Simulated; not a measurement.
Calculated with an electronic-structure code (gas phase, PBE0-D4/def2-TZVP geometries, no zero-point term in ΔE). CCSD(T)/CBS adds triple-zeta CCSD(T) − MP2 to the extrapolated MP2 energy (def2 sets, frozen cores). This one scheme is used for every species. Functionals use def2-TZVPP. B3LYP here is the variant with VWN-RPA as its local correlation; programs differ in this. Each species was taken in one conformer, which may not be the lowest.

Consider the substitution at a C–C bond: `CC1(Cl)C=C1` + `NB(O)F` → `COB(N)F` + `ClC1C=C1`.

```
             level  ΔE (kcal/mol)  difference from CCSD(T)/CBS
            PBE-D4           14.2                         -0.9
          B3LYP-D4           13.0                         -2.1
           ωB97X-V           13.2                         -1.9
           ωB97M-V           14.0                         -1.1
            B2PLYP           13.4                         -1.7
               PBE           13.6                         -1.5
            r2SCAN           14.2                         -0.9
     HF/def2-TZVPP           10.9                         -4.2
    MP2/def2-TZVPP           16.5                          1.4
SCS-MP2/def2-TZVPP           14.7                         -0.4
   CCSD/def2-TZVPP           14.0                         -1.1
CCSD(T)/def2-TZVPP           14.5                         -0.6
     HF/def2-QZVPP           10.9                         -4.2
SCS-MP2/def2-QZVPP           15.1                          0.0
      HF/CBS(def2)           10.8                         -4.3
     MP2/CBS(def2)           17.1                          2.0
       CCSD(T)/CBS           15.1                            0
```

Largest T1 diagnostic among the species: 0.011.

The D4 term adds +1.0 kcal/mol with B3LYP and +0.5 kcal/mol with PBE0; it sums over pairs of atoms, weighted by their polarisabilities, and B3LYP, whose exchange is more repulsive, gets the larger term. In def2-TZVPP, CCSD(T) changes the Hartree–Fock value by +3.6 kcal/mol (the triples alone add +0.5 kcal/mol) and MP2 changes it by +5.6 kcal/mol.

CCSD(T)/CBS has its own doubt, a few kJ/mol and more with outer-core shells, so smaller differences from it don't rank the levels.

Wall times of runs on species here (7 to 10 atoms): PBE-D4/def2-TZVPP single point (4 runs), 1.4 to 3.9 s each on 2 to 4 threads; B3LYP-D4/def2-TZVPP single point (4 runs), 1.8 to 5.5 s each on 2 to 4 threads; wB97X-V/def2-TZVPP single point (4 runs), 3.5 to 9 s each on 2 to 4 threads; MP2/def2-QZVPP single point (3 runs), 8.5 to 25 s each on 2 to 4 threads; CCSD(T)/def2-QZVPP single point, 24 s on one NVIDIA H100 GPU, with 2 threads; PBE0-D4/def2-TZVP vibrational analysis (3 runs), 46 s to 2.4 min each on 2 to 4 threads. They ran on various AMD EPYC and Arm Neoverse processors (where recorded). Some hosts and some GPUs were shared, and the program was a development build.
